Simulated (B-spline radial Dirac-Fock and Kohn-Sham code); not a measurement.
**M5 emission of Lr⁵⁺**

System: Lr⁵⁺, [Rn] 5f12.

Input of the calculation (task.json; shells as n, l, electrons):

```json
{"items": [{
  "Z": 103,
  "q": 5,
  "cfg": [[1, 0, 2], [2, 0, 2], [2, 1, 6], [3, 0, 2], [3, 1, 6], [3, 2, 10], [4, 0, 2], [4, 1, 6], [4, 2, 10], [4, 3, 14], [5, 0, 2], [5, 1, 6], [5, 2, 10], [5, 3, 12], [6, 0, 2], [6, 1, 6]],
  "A": 266,
  "rrms": 5.9465,
  "do": ["binding", "quiet", "decay"],
  "holes": ["K", "L1", "L2", "L3", "M1", "M2", "M3", "M4", "M5", "N1", "N2", "N3", "N4", "N5", "N6", "N7"]
}]}
```

Run with: `python xray_run.py task.json out`

The computed values come from an atomic code on a B-spline grid: a relativistic independent-particle model: LDA orbitals of the hole state, radiative multipoles to third order, Auger rates from the Coulomb interaction with a continuum orbital, Dirac-Fock energies.

```csv
line,multipole,energy (eV),rate (s⁻¹),share (%)
Mζ1 (M5-N3),E1,3353.7,1.31e+13,2.44
Mα2 (M5-N6),E1,–,2.26e+13,4.22
Mα1 (M5-N7),E1,–,4.43e+14,82.9
M5-O3,E1,4568.5,3.30e+12,0.618
M5-P3,E1,4866.7,5.97e+11,0.112
M5-O6,E1,4872.0,2.52e+12,0.471
M5-O7,E1,4875.0,4.94e+13,9.23
```

The listed lines hold 100.0 % of the radiative rate. A dash stands for an energy that rests on an unreliable hole state. The radiative width is 0.352 eV in the length form and 0.353 eV in the velocity form; the two differ because the transition energies are not eigenvalue differences of the potential that gave the orbitals.
